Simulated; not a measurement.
Values are calculated unless marked as measured or tabulated.
All-electron atom: the xenon ion Xe2+ in [Kr] 4d9 5s2 5p4 5d1 (not the ground configuration). Code: a radial shooting solver on a logarithmic mesh with Libxc functionals. Model: scalar-relativistic Kohn-Sham, exchange-only B88, spin-unpolarised, spherical densities, point nucleus.

Local quantities along the radius. ELF = 1/(1 + alpha^2) is the electron localisation function; alpha = (tau - tau_W)/tau_unif compares the Pauli kinetic energy density with that of the uniform gas; -r V(r) is the screened charge that the Kohn-Sham potential presents (atomic units); r v_xc is r times the local exchange-correlation potential (hartree bohr). tau is taken from the large components.

r (bohr),ELF,alpha,-r V(r),r v_xc
0.001712,0.999,0.02431,53.56,-0.1322
0.001993,0.999,0.02499,53.48,-0.1436
0.00232,0.999,0.02594,53.39,-0.1568
0.00268,0.999,0.02715,53.29,-0.1710
0.003119,0.999,0.02883,53.16,-0.1880
0.003632,0.999,0.03103,53.01,-0.2071
0.004228,0.999,0.03392,52.84,-0.2283
0.004922,0.999,0.03772,52.65,-0.2516
0.00573,0.998,0.04277,52.42,-0.2771
0.00667,0.998,0.04957,52.16,-0.3044
0.007765,0.997,0.05891,51.85,-0.3333
0.00904,0.995,0.07202,51.51,-0.3633
0.01052,0.992,0.09089,51.11,-0.3936
0.01225,0.986,0.1188,50.65,-0.4235
0.01426,0.975,0.1614,50.14,-0.4519
0.01647,0.952,0.2236,49.59,-0.4762
0.01918,0.903,0.3271,48.93,-0.4983
0.02232,0.806,0.4912,48.20,-0.5159
0.02599,0.647,0.7390,47.37,-0.5294
0.03026,0.470,1.063,46.45,-0.5403
0.03522,0.350,1.363,45.42,-0.5526
0.041,0.321,1.455,44.28,-0.5752
0.04774,0.382,1.272,43.05,-0.6228
0.05557,0.514,0.9716,41.71,-0.6956
0.06469,0.654,0.7277,40.25,-0.7731
0.07531,0.737,0.5974,38.65,-0.8367
0.08768,0.747,0.5822,36.94,-0.8776
0.1021,0.672,0.6991,35.10,-0.8928
0.1179,0.517,0.9657,33.26,-0.8878
0.1372,0.359,1.336,31.22,-0.8780
0.1598,0.330,1.424,29.11,-0.9006
0.186,0.454,1.097,26.99,-0.9953
0.2165,0.638,0.7535,24.84,-1.110
0.2521,0.748,0.5810,22.68,-1.177
0.2934,0.753,0.5733,20.57,-1.173
0.3416,0.614,0.7927,18.52,-1.101
0.3977,0.320,1.459,16.53,-0.9922
0.463,0.194,2.040,14.60,-0.9100
0.539,0.361,1.330,12.85,-1.004
0.6275,0.661,0.7154,11.22,-1.162
0.7305,0.762,0.5585,9.643,-1.209
0.8436,0.717,0.6283,8.280,-1.170
0.9821,0.543,0.9178,7.032,-1.070
1.143,0.324,1.446,5.983,-0.9579
1.331,0.254,1.712,5.127,-0.8858
1.549,0.385,1.264,4.465,-0.8875
1.804,0.601,0.8151,3.938,-0.9023
2.1,0.672,0.6980,3.491,-0.8655
2.445,0.571,0.8661,3.130,-0.7827
2.846,0.342,1.387,2.854,-0.6764
3.313,0.135,2.527,2.652,-0.5683
3.857,0.043,4.700,2.508,-0.4721
4.49,0.014,8.335,2.405,-0.3909
5.186,0.005,13.98,2.331,-0.3265
6.037,0.002,25.61,2.271,-0.2699
7.028,0.000,54.49,2.222,-0.2218
8.182,0.000,142.9,2.179,-0.1794
9.525,0.000,480.8,2.143,-0.1432

On this mesh the ELF has minima near r = 0.041, 0.16, 0.46, 1.3 bohr, which separate the shells, and maxima near 0.0011 (1.00), 0.088 (0.75), 0.29 (0.75), 0.73 (0.76), 2.1 (0.67).

The run behind this took 0.19 s of wall time on one thread (processor not recorded).
